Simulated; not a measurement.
Neutral livermorium, 116 electrons, occupied as [Rn] 5f14 6d10 7s2 7p4 (a chosen configuration; the ground configuration is not known). Calculated with a radial shooting solver on a logarithmic mesh with Libxc functionals: scalar-relativistic Kohn-Sham, r2SCAN, spin-polarised, spherical densities, finite nucleus; open shells are filled with parallel spins first (spin-orbit coupling, left out, can overturn this in heavy ions); meta-GGA in the generalised Kohn-Sham scheme; Fermi nuclear charge, rms radius 6.12 fm (estimated from 0.836 A^(1/3) + 0.57 fm).

Unscreened Slater integrals over Kohn-Sham orbitals (eV). They are taken over the spin-up orbitals.

integral,value
"F0(7p,7p)",8.2215
"F2(7p,7p)",4.4381
"F0(7p,7s)",9.5600
"G1(7p,7s)",4.5668
"F0(7p,6d)",10.126
"F2(7p,6d)",3.3630
"G1(7p,6d)",1.3876
"G3(7p,6d)",1.1312
"F0(7s,7s)",12.357
"F0(7s,6d)",14.017
"G2(7s,6d)",4.5768
"F0(6d,6d)",17.391
"F2(6d,6d)",9.3219
"F4(6d,6d)",6.3086

Derived for the open shells (J is the average intra-shell exchange parameter used in DFT+U). 7p: J = F2/5 = 0.8876 eV.

The calculation behind this took 0.27 s (wall time) on one thread (processor not recorded).
